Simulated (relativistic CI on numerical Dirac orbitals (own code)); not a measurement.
## Po²⁵⁺: q coefficients

Calculated at this level of theory: Dirac-Coulomb-Breit CI, separate exchange-only KLI orbitals for each configuration, derivatives by finite differences, unscaled Slater integrals, QED left out (own radial code, finite nucleus).

Configuration list (outside the closed core [Ar] 3d10 4s2): 4p6 4d10 4f13, 4p6 4d10 4f12 5s, 4p6 4d10 4f11 5s2, 4p6 4d10 4f12 5p, 4p6 4d9 4f14, 4p6 4d10 4f12 5d, 4p6 4d9 4f12 5s2, 4p5 4d10 4f14. Levels of other configurations are missing.

With x = (α/α₀)² − 1 an excitation energy changes as ω = ω₀ + qx; K = 2q/ω₀ is the relative enhancement. Terms are leading LS components, so labels can repeat.

Lowest level 4p6 4d10 4f13 2F°_7/2.

| Level | ω₀ (cm⁻¹) | q (cm⁻¹) |
| --- | --- | --- |
| 4p6 4d10 4f13 2F°_5/2 | 49246 | 45380 |
| 4p6 4d10 4f12 5s 4H_13/2 | 594860 | -731500 |
| 4p6 4d10 4f12 5s 2H_11/2 | 605687 | -727000 |
| 4p6 4d10 4f12 5s 4F_9/2 | 609294 | -732500 |
| 4p6 4d10 4f12 5s 2G_7/2 | 615981 | -729500 |
| 4p6 4d10 4f12 5s 4F_3/2 | 645356 | -720700 |
| 4p6 4d10 4f12 5s 4H_9/2 | 645667 | -685400 |
| 4p6 4d10 4f12 5s 2D_5/2 | 646076 | -722600 |
| 4p6 4d10 4f12 5s 4H_11/2 | 647155 | -686400 |
| 4p6 4d10 4f12 5s 4F_7/2 | 656042 | -685300 |
| 4p6 4d10 4f12 5s 2G_9/2 | 660449 | -684700 |
| 4p6 4d10 4f12 5s 4F_5/2 | 665119 | -688700 |
| 4p6 4d10 4f12 5s 2F_7/2 | 665615 | -682900 |

At this charge transitions that keep the count of f electrons are usually good to a few per cent. Terms inside the open d or f shell come out too wide with unscaled integrals, by 10 to 20 % near the neutral atom and by less at high charge. Levels that differ in their count of f electrons can be misplaced by several ten thousand cm⁻¹, since the correlation energy of f electrons is missing or only estimated; rates across such gaps can be off by orders of magnitude.

Which transition from the lowest level has the largest |K|?

4p6 4d10 4f12 5s 4H_13/2 at 594860 cm⁻¹, K = -2.46.
